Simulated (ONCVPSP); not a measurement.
## PBEsol ONCV dataset for molybdenum (Mo), fully relativistic all-electron reference.

```
Element                 : molybdenum
Generator               : ONCVPSP 4.0.1
Type                    : optimised norm-conserving Vanderbilt (ONCV)
Functional              : PBEsol
Relativity              : fully relativistic
Frozen core             : [Ar] 3d10 4s2
Valence charge          : 12
Reference configuration : 4p6 4d5 5p1
Partial waves           : s scattering state at 0.08 Ha: rc 1.70 bohr, ncon 4, nbas 7, qcut 3.9 1/bohr, local; 4p+5p: rc 1.75 bohr, ncon 4, nbas 8, qcut 7.2 1/bohr, 2 projectors; 4d: rc 1.70 bohr, ncon 4, nbas 8, qcut 6.4 1/bohr, 2 projectors, debl 0.5 Ha
Local potential         : the s channel
Core correction         : none
```

Open shells are filled in proportion to 2j + 1.

All-electron outer shells of the reference configuration (PBEsol, scalar-relativistic, ld1.x):

```
shell  level (eV)  outermost node (bohr)  outermost maximum (bohr)
   4s      -65.67                   0.51                      0.99
   4p      -39.84                   0.52                      1.08
   4d       -5.04                   0.53                      1.38
   5p       -1.75                   1.54                      3.95
```

Question: Does this generation succeed?

Answer: No. ONCVPSP 4.0.1 stopped with "optimize: ERROR ps0norm > uunorm, code will stop": the continuity conditions at rc already need more norm inside rc than the all-electron wave has, so norm conservation cannot be met. It happened in the s channel.

Run time: the ONCVPSP run behind this lasted 0.67 s of wall time on one thread (processor not recorded).
